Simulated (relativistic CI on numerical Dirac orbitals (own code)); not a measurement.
**Radial parameters of Mt12+**

Computed by Dirac-Coulomb-Breit CI, KLI orbitals optimised for each configuration, model QED, unscaled Slater integrals (own radial code, finite nucleus).

Slater integrals F^k, G^k are unscaled and averaged over j, outside the closed core [Xe] 4f14; ζ comes from projecting the Hamiltonian with its Breit term on Σ l·s of the shell.

- 5d¹⁰5f¹¹6s²6p⁶: F^2(5f,5f) = 139200, F^4(5f,5f) = 93388, F^6(5f,5f) = 69634, ζ(5f) = 11911 cm⁻¹; <r>(5f) = 0.7307, <r^2>(5f) = 0.6146 (bohr units).
- 5d¹⁰5f¹³6s²6p⁴: ζ(5f) = 11169, F^2(6p,6p) = 95200, F^2(5f,6p) = 86403, G^2(5f,6p) = 43667, G^4(5f,6p) = 35031, ζ(6p) = 228870 cm⁻¹; <r>(5f) = 0.7424, <r^2>(5f) = 0.6353, <r>(6p) = 1.125, <r^2>(6p) = 1.41 (bohr units).
- 5d¹⁰5f¹²6s²6p⁵: F^2(5f,5f) = 138050, F^4(5f,5f) = 92541, F^6(5f,5f) = 68964, ζ(5f) = 11539, F^2(5f,6p) = 86803, G^2(5f,6p) = 43399, G^4(5f,6p) = 34920, ζ(6p) = 232680 cm⁻¹; <r>(5f) = 0.7365, <r^2>(5f) = 0.6248, <r>(6p) = 1.118, <r^2>(6p) = 1.394 (bohr units).

Averages of the first 10 configurations, taken without configuration mixing, which lowers the lowest level and can move excited configurations by several eV; other configurations of the list can lie among them:

```
   Configuration  Parity  States  Average energy above the lowest level (eV)
  5d¹⁰5f¹¹6s²6p⁶     odd     364                                        52.9
  5d¹⁰5f¹³6s²6p⁴     odd     210                                        31.8
  5d¹⁰5f¹²6s²6p⁵     odd     546                                        41.1
     5d¹⁰5f¹³6p⁶     odd      14                                       173.1
   5d¹⁰5f¹³6s6p⁵    even     168                                       100.3
   5d¹⁰5f¹²6s6p⁶    even     182                                       112.0
5d¹⁰5f¹²6s²6p⁴7s    even    2730                                       130.9
 5d¹⁰5f¹¹6s6p⁶6d     odd    7280                                       192.8
5d¹⁰5f¹⁰6s²6p⁶6d    even   10010                                       135.8
 5d¹⁰5f¹²6s6p⁵7s     odd    2184                                       201.2
```

The calculation behind this needed 5.7 s on one thread (processor not recorded).
